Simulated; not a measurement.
The numbers below are computed, except where a source is named.
Initial-state core-level shifts of neutral californium when its valence configuration changes from [Rn] 5f10 7s2. Level of theory: scalar-relativistic Kohn-Sham, PBE, spin-polarised, spherical densities, finite nucleus; open shells are filled with parallel spins first (spin-orbit coupling, left out, can overturn this in heavy ions); Fermi nuclear charge, rms radius 5.84 fm (estimated from 0.836 A^(1/3) + 0.57 fm) (a radial shooting solver on a logarithmic mesh with Libxc functionals). Shifts are changes of the shell-averaged eigenvalues in eV (positive: less bound); the change of the density at the nucleus, which sets a Mossbauer isomer shift, is in e/bohr^3, on a base of 1.149e+07.

valence               1s       3s       4d       5p  density at nucleus
5f10 6d1 7s1      +0.385   +0.397   +0.402   +0.422                -203
5f9 7s2 7p1       -7.601   -8.120   -8.085   -7.937                +269
5f10 7s1.5 7p0.5  -0.854   -0.843   -0.844   -0.847                 -88
5f9 6d1 7s2       -4.911   -5.425   -5.385   -5.219                +193
5f10 6d0.5 7s1.5  +0.178   +0.185   +0.187   +0.197                -105
5f8 6d2 7s2       -9.920  -11.066  -10.950  -10.512                +394
5f11 7p1          +2.894   +3.317   +3.310   +3.249                -515

Time and hardware: 8 timed runs behind this took 0.37 to 0.85 s of wall time each (median 0.39 s), on one thread (processor not recorded).
